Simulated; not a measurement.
Species: Xe. Configuration: [Xe] (the NIST ground configuration). Calculated with a radial shooting solver on a logarithmic mesh with Libxc functionals: Dirac Kohn-Sham, PBE, spin-unpolarised, spherical densities, point nucleus.

Unscreened Slater integrals over Kohn-Sham orbitals (cm^-1). Large and small components are both included.

| integral | value |
|---|---|
| F0(5p3/2,5p3/2) | 84389 |
| F2(5p3/2,5p3/2) | 44589 |
| F0(5p3/2,5p1/2) | 86523 |
| G2(5p3/2,5p1/2) | 45531 |
| F0(5p3/2,5s1/2) | 93242 |
| G1(5p3/2,5s1/2) | 59616 |
| F0(5p3/2,4d5/2) | 107540 |
| F2(5p3/2,4d5/2) | 27656 |
| G1(5p3/2,4d5/2) | 8010.7 |
| G3(5p3/2,4d5/2) | 7498.5 |
| F0(5p1/2,5p1/2) | 88855 |
| F0(5p1/2,5s1/2) | 96269 |
| G1(5p1/2,5s1/2) | 63936 |
| F0(5p1/2,4d5/2) | 112550 |
| G3(5p1/2,4d5/2) | 8740.1 |
| F0(5s1/2,5s1/2) | 106160 |
| F0(5s1/2,4d5/2) | 130650 |
| G2(5s1/2,4d5/2) | 15277 |
| F0(4d5/2,4d5/2) | 224690 |
| F2(4d5/2,4d5/2) | 113880 |
| F4(4d5/2,4d5/2) | 75706 |

Cost: the run behind this needed 0.17 s on one thread of Arm Neoverse N1. The host was shared with other jobs, which can slow a run.
